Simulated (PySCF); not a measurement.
**Broadened absorption spectrum of C5H5N3O**

Species: C5H5N3O.
Cartesian coordinates in Å at the GFN2-xTB level; atoms count from 1:
```xyz
14
C5H5N3O angstrom
C     -2.3370   -0.2282    0.0883
C     -1.2065    0.7046    0.4999
C      0.1225    0.0720    0.3534
N      0.3256   -1.1605   -0.0314
O      1.6634   -1.3335   -0.0339
C      2.1961   -0.1648    0.3599
C      3.5951   -0.0041    0.4653
N      4.7272    0.1326    0.5522
N      1.2881    0.7327    0.6104
H     -3.2953    0.2688    0.2138
H     -2.3249   -1.1294    0.6947
H     -2.2255   -0.5214   -0.9518
H     -1.2117    1.6151   -0.1052
H     -1.3177    1.0158    1.5424
```

Computed, not measured: TDDFT PBE0/def2-SVPD, vertical, gas phase, core orbitals frozen in the response (PySCF 2.14.0, density-fitted response routines).

Each state is given a Gaussian of 0.5 eV full width at half maximum, with ε(max) = 2.175×10⁸ f / Δν̃ (Δν̃ the width in cm⁻¹). The width is an assumption, not a result. The curve ends short of the highest state used, and states not computed would add to its high-energy end.

```
λ (nm)  ε (L mol⁻¹ cm⁻¹)
 195.8              3244
 199.6              2727
 203.3              4190
 207.1              7237
 210.8             10097
 214.5             11159
 218.3              9858
 222.0              7161
 225.8              4312
 229.5              2284
 233.2              1115
 237.0               549
 240.7               321
 244.5               219
 248.2               159
 251.9               112
 255.7                72
 259.4                43
 263.2                23
 266.9                12
 270.6                 5
 274.4                 2
 278.1                 1
 281.9                 0
```

(1) Where are the band maxima, and which computed states make them?

(2) On this curve, what absorbance would a 10⁻⁴ mol/L sample give at 254 nm over a 1 cm path?

(3) Does any computed singlet lie in the visible range?

(4) Coming from long wavelengths, where does ε first pass 100 L mol⁻¹ cm⁻¹?

Answers

(1) 214 nm (5.79 eV), ε about 11000, made up of S2 (100%) (ε in L mol⁻¹ cm⁻¹; maxima over ε = 5, shares over 10%). At its high-energy end, 6.33 eV, the curve is still rising (ε about 3200, from S2 and S4). The states used: S1 5.15 eV (f 0.0036); S2 5.79 eV (f 0.207); S3 6.18 eV (f 0.0002); S4 6.58 eV (f 0.105); S5 6.67 eV (f 0.0009); S6 6.93 eV (f 0.0000).

(2) 254 nm is 4.881 eV, where ε is about 88 L mol⁻¹ cm⁻¹, so A = ε c l ≈ 0.0088 (Beer–Lambert, with the gas-phase spectrum and the assumed width).

(3) No computed singlet lies in the visible range (380 to 750 nm); the lowest, at 241 nm, stands 1.89 eV above its violet end (3.26 eV).

(4) At about 253 nm (4.90 eV), 0.25 eV below S1.

On Arm Neoverse V1, one thread, shared host with 64 logical CPUs at a one-minute load of 28, this took 49 s of wall time (grids of density and orbitals included) and 0.92 GiB of memory at its peak.

One conformer stands for the species.
